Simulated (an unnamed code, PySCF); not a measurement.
Reaction 2 R1 → P1 + P2, each structure at its B3LYP-D3(BJ)/def2-TZVP stationary point, reached from a drawn start (curvature not checked).
P1: I3Se (SMILES I[Se](I)I), charge 0, multiplicity 2; a shallow, nearly threefold pyramid with Se at the apex, not confirmed as a minimum.
R1, I2Se (SMILES I[Se]I) (charge 0, multiplicity 1):
```csv
atom,x (Å),y (Å),z (Å)
Se,0.0048,0.0048,-1.0380
I,2.0007,-0.0061,0.5283
I,-2.0055,0.0013,0.5097
```
P2, ISe (SMILES [Se]I) (charge 0, multiplicity 2):
```xyz
2

Se    -0.0089    -0.0180    -1.2367
I      0.0089     0.0180     1.2367
```

P less R. No zero-point or thermal terms; singlets are restricted closed shells; open shells are unrestricted; no spin–orbit coupling.

Correlated levels freeze the cores. In cc and def2 sets filled d and f shells under p-block atoms count as core.

The values were computed with the unnamed code (Gaussian basis) for Hartree–Fock, density functionals and correlated methods; PySCF for the D3/D4 terms. No computed number here is a measurement. Elements past Kr take the def2 small-core potentials, without spin–orbit coupling.

PBE/def2-TZVPP gives 22.10 kcal/mol for the reaction energy.

**Question.** How do the other levels lie against it? Give each less PBE: PBE-D3(BJ)/def2-TZVPP, r2SCAN/def2-TZVPP, PBE0/def2-TZVPP, wB97M-V/def2-TZVPP, B2PLYP/def2-TZVPP, MP2/def2-QZVPP, CCSD(T)/def2-TZVPP.

**Answer.** PBE-D3(BJ)/def2-TZVPP -0.21; r2SCAN/def2-TZVPP 0.76; PBE0/def2-TZVPP 6.00; wB97M-V/def2-TZVPP 13.12; B2PLYP/def2-TZVPP 6.72; MP2/def2-QZVPP 20.74; CCSD(T)/def2-TZVPP 10.80 kcal/mol. 6 of 7 lie above PBE; the widest gap is to MP2/def2-QZVPP.

Doubts at one or more of the structures used: a spin-contaminated determinant (MP2/def2-QZVPP, CCSD(T)/def2-TZVPP).

The unnamed code is a quantum-chemistry and plane-wave program.
